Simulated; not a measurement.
mer-FeBr3(THF)3 (C12H24Br3FeO3). Charge 0, multiplicity 2. Geometry r2SCAN-D4/def2-SVP.

```tsv
atom	x (Å)	y (Å)	z (Å)
Fe1	-0.339	0.169	-0.779
Br2	-1.987	-1.570	-0.328
Br3	1.396	1.850	-1.082
Br4	-1.316	0.648	-2.885
O5	0.462	-0.225	1.034
C6	0.818	0.790	2.012
C7	1.057	0.012	3.295
C8	1.607	-1.313	2.765
C9	0.716	-1.555	1.560
H10	-0.004	1.518	2.055
H11	1.721	1.305	1.645
H12	1.746	0.536	3.974
H13	0.108	-0.158	3.833
H14	2.661	-1.196	2.457
H15	1.552	-2.137	3.493
H16	1.166	-2.153	0.755
H17	-0.253	-2.007	1.826
O18	0.875	-1.320	-1.550
C19	2.316	-1.208	-1.673
C20	2.740	-2.533	-2.276
C21	1.587	-2.799	-3.244
C22	0.378	-2.380	-2.425
H23	2.723	-0.989	-0.675
H24	2.551	-0.358	-2.333
H25	3.724	-2.470	-2.764
H26	2.787	-3.321	-1.504
H27	1.687	-2.160	-4.138
H28	1.518	-3.846	-3.576
H29	-0.456	-1.971	-3.011
H30	0.000	-3.187	-1.778
O31	-1.494	1.648	0.139
C32	-2.722	1.352	0.856
C33	-3.276	2.714	1.224
C34	-2.929	3.520	-0.027
C35	-1.529	3.027	-0.351
H36	-2.465	0.699	1.703
H37	-3.398	0.797	0.185
H38	-4.355	2.675	1.443
H39	-2.759	3.125	2.109
H40	-3.621	3.264	-0.846
H41	-2.959	4.610	0.123
H42	-1.290	3.014	-1.423
H43	-0.743	3.583	0.186
```

The 6-31G sets use Cartesian d functions. B3LYP takes the VWN-RPA correlation. Single mean-field runs in def2-TZVP are fitted with def2-universal-jkfit. At HF/STO-3G, PBE-D4/def2-TZVP, B3LYP-D4/6-31G, PBE0-D4/def2-TZVP and others the charge 0 doublet is spin-contaminated (final ⟨S²⟩ up to 2.65, 0.75 for a pure state). At PBE0-D4/def2-TZVP a quartet of charge 0 lies 0.78 eV below the doublet, each at its own geometry.

Estimate the α-spin orbital energies around the gap (eV) with HF/STO-3G, PBE-D4/def2-TZVP, B3LYP-D4/6-31G, PBE0-D4/def2-TZVP, BHLYP-D4/def2-TZVP.


```tsv
orbital	HF/STO-3G	PBE-D4/def2-TZVP	B3LYP-D4/6-31G	PBE0-D4/def2-TZVP	BHLYP-D4/def2-TZVP
HOMO−5	-6.61	-5.72	-6.64	-7.12	-8.22
HOMO−4	-6.46	-5.69	-6.53	-7.03	-8.19
HOMO−3	-6.25	-5.42	-6.46	-6.94	-7.99
HOMO−2	-5.90	-5.13	-6.31	-6.81	-7.95
HOMO−1	-5.73	-4.95	-6.29	-6.77	-7.89
HOMO	-5.31	-4.83	-5.81	-6.27	-7.23
LUMO	9.97	-3.66	-2.78	-3.03	-2.48
LUMO+1	10.84	-3.43	-2.39	-2.42	-0.62
LUMO+2	11.27	-0.32	1.05	0.46	1.08
LUMO+3	11.86	0.04	1.50	0.83	1.45
LUMO+4	12.68	0.44	1.86	1.24	1.84
LUMO+5	13.54	0.75	2.05	1.57	2.19
β HOMO	-5.31	-4.45	-5.81	-6.27	-7.31
β LUMO	10.08	-3.86	-2.20	-2.24	-0.29
```

Timing: 5 timed runs behind this (inputs of 43 atoms) needed 7 to 36 s of wall time each (median 18 s), on one NVIDIA H100 GPU, with 2 threads of AMD EPYC 7R13. For example: B3LYP-D4/6-31G single point, 15 s; PBE-D4/def2-TZVP single point, 18 s; BHLYP-D4/def2-TZVP single point, 29 s; PBE0-D4/def2-TZVP single point, 36 s. Launch command: `dft run in.yaml --threads 2 --pin off --events-out ev --progress --plain --max-ram 22528MiB --backend cuda --devices 0, --max-vram 18GiB`. Each time covers all that its run computed. The hosts and some GPUs were shared with other jobs. The program was a development build.
